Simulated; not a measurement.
Reactions of `[SiH3][SnH]([Cl])[Cl]`.

Gas-phase electronic energies from the program, PBE0-D4/def2-TZVP geometries. CCSD(T)/CBS adds triple-zeta CCSD(T) − MP2 to the extrapolated MP2 energy (def2 sets, frozen cores). This one scheme is used for every species. DFT in def2-TZVPP. def2 core potentials past Kr. For Br, Ga, Se, Sn outer-core shells are correlated without core-valence functions, which leaves a few kJ/mol of doubt a bond. Scalar relativity is left out up to krypton. One conformer a species, not always the lowest.

| reaction | CCSD(T)/CBS(def2) (kcal/mol) |
| --- | --- |
| `[SiH3][SnH]([Cl])[Cl]` + HCl → `[Cl][SnH]([Cl])[Cl]` + SiH₄ | -11.8 |
| `[SiH3][SnH]([Cl])[Cl]` + `O=C(O)[SeH]` → `O=C([SeH])O[SiH3]` + `[Cl][SnH2][Cl]` | ? |
| `[SiH3][SnH]([Cl])[Cl]` + `N[Si]1(F)CO1` → `[F][SnH]([SiH3])[Cl]` + `N[Si]1(Cl)CO1` | ? |
| `[SiH3][SnH]([Cl])[Cl]` + CH₃OH → `C[O][SnH]([Cl])[Cl]` + SiH₄ | 1.1 |
| `[SiH3][SnH]([Cl])[Cl]` + `C[CH2][Al]([Cl])[Br]` → `C[CH2][Al]([SiH3])[Cl]` + `[Cl][SnH]([Cl])[Br]` | 23.4 |
| `[SiH3][SnH]([Cl])[Cl]` + `O[CH2][GaH2]` → `[SiH3][CH2][GaH2]` + `[OH][SnH]([Cl])[Cl]` | -29.7 |

(1) Fill in the missing values. (Estimate.)

Largest T1 diagnostic: 0.014, for `O=C([SeH])O[SiH3]`.

## Answers

(1) The calculation gave: `[SiH3][SnH]([Cl])[Cl]` + `O=C(O)[SeH]` → `O=C([SeH])O[SiH3]` + `[Cl][SnH2][Cl]`: -10.0 kcal/mol; `[SiH3][SnH]([Cl])[Cl]` + `N[Si]1(F)CO1` → `[F][SnH]([SiH3])[Cl]` + `N[Si]1(Cl)CO1`: +19.1 kcal/mol.

Wall times of runs on species here (2 to 13 atoms): PBE0-D4/def2-TZVPP single point (18 runs), 0.2 to 8 s each on 2 to 4 threads; PBE0-D4/def2-TZVP vibrational analysis (14 runs), 1.5 s to 5.9 min each on 2 to 4 threads, plus one NVIDIA H100 GPU for one of the runs. They ran on various AMD EPYC, Arm Neoverse and Intel Xeon processors (where recorded). Some hosts and some GPUs were shared, so the times are rough. The program was a development build.
